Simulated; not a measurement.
Total energies of Mo(C(OH)H)(CO)5 (C6H2MoO6) from the program at PBE-D4/def2-TZVP, gas phase (1 Eh = 27.2114 eV = 2625.5 kJ/mol). The reference geometry is relaxed at r2SCAN-D4/def2-SVP.

Cartesian coordinates in Å:
```
Mo 0.047 0.099 -0.426
C -0.416 -0.545 1.510
O 0.223 -0.210 2.618
H -1.260 -1.235 1.740
H -0.163 -0.626 3.408
C 0.473 0.713 -2.359
O 0.715 1.059 -3.429
C 2.030 -0.304 -0.074
O 3.137 -0.522 0.145
C -1.941 0.509 -0.720
O -3.060 0.731 -0.877
C 0.397 1.986 0.300
O 0.603 3.036 0.723
C -0.293 -1.809 -1.095
O -0.491 -2.881 -1.464
```

```csv
state,geometry,energy (Eh)
charge 0 singlet,reference,-749.11308
charge 1 doublet,reference,-748.81668
charge 1 doublet,relaxed at r2SCAN-D4/def2-SVP,-748.82570
charge -1 doublet,reference,-749.14689
charge -1 doublet,relaxed at r2SCAN-D4/def2-SVP,-749.15752
charge 0 triplet,relaxed at r2SCAN-D4/def2-SVP,-749.04947
free Mo atom (septet),–,-68.12409
free C atom (triplet),–,-37.79597
free O atom (triplet),–,-75.00967
free H atom (doublet),–,-0.49962
```

In the def2 sets Mo takes a core potential; there is no spin–orbit coupling.

Work out the vertical ionisation energy to the doublet.

E(charge 1 doublet) − E(charge 0 singlet) = -748.81668 − (-749.11308) = 0.29640 Eh = 8.07 eV. For comparison, −ε of the highest occupied level is 5.63 eV at this level, 2.44 eV less.

Work out the vertical electron affinity, to the doublet.

E(charge 0 singlet) − E(charge -1 doublet) = -749.11308 − (-749.14689) = 0.03381 Eh = 0.92 eV. The basis lacks diffuse functions, which makes affinities too small.

Give the fundamental gap IE − EA, the Mulliken electronegativity (IE + EA)/2 and the hardness (IE − EA)/2.

From the values in Eh: IE − EA = 0.29640 − 0.03381 = 0.26259 Eh = 7.15 eV; (IE + EA)/2 = 4.49 eV; (IE − EA)/2 = 3.57 eV. The HOMO–LUMO gap of the same run is 2.35 eV, 4.80 eV smaller than the fundamental gap.

How much does the charge 1 doublet relax, and what is the adiabatic ionisation energy?

Relaxation: -748.81668 − (-748.82570) = 0.00902 Eh = 0.25 eV. Adiabatic ionisation energy: 0.28738 Eh = 7.82 eV, without zero-point energy. 

How much does the charge -1 doublet relax, and what is the adiabatic electron affinity?

Relaxation: -749.14689 − (-749.15752) = 0.01063 Eh = 0.29 eV. Adiabatic electron affinity: 0.04444 Eh = 1.21 eV, without zero-point energy. 

Which of the charge 0 states is lowest, and how far above it are the others?

The singlet. triplet: -749.04947 − (-749.11308) = 0.06361 Eh = 167.0 kJ/mol. A quintet, which d6 allows, wasn't run and may lie lower. The triplet differs in its bonds from the reference.

What is the binding energy per atom against free atoms?

Atoms: 1 × (-68.12409) + 6 × (-37.79597) + 6 × (-75.00967) + 2 × (-0.49962) = -745.95717 Eh. Binding: -745.95717 − (-749.11308) = 3.15591 Eh = 85.88 eV, or 5.73 eV for each of 15 atoms (no zero-point energy, no counterpoise term).

At PBE-D4/def2-TZVP the highest occupied level of the charge -1 doublet lies above zero (up to 1.51 eV). By energy differences its removal costs 0.92 eV (vertical, to the charge 0 singlet, at PBE-D4/def2-TZVP); self-interaction error and the lack of diffuse functions both raise the level. At PBE-D4/def2-TZVP the highest occupied level of the relaxed charge -1 doublet lies above zero (up to 1.09 eV). By energy differences its removal costs 1.21 eV (each at its own geometry, to the charge 0 singlet, at PBE-D4/def2-TZVP); self-interaction error and the lack of diffuse functions both raise the level.

Timing: 6 timed runs behind this (PBE-D4/def2-TZVP single point; inputs of 15 atoms) took 19 to 41 s of wall time each (median 29 s), on 4 threads of Intel Xeon at 2.5 GHz. Launch command: `dft run in.yaml --threads 4 --pin off --events-out ev --progress --plain --max-ram 9574MiB`. The hosts were shared, and the program was a development build.
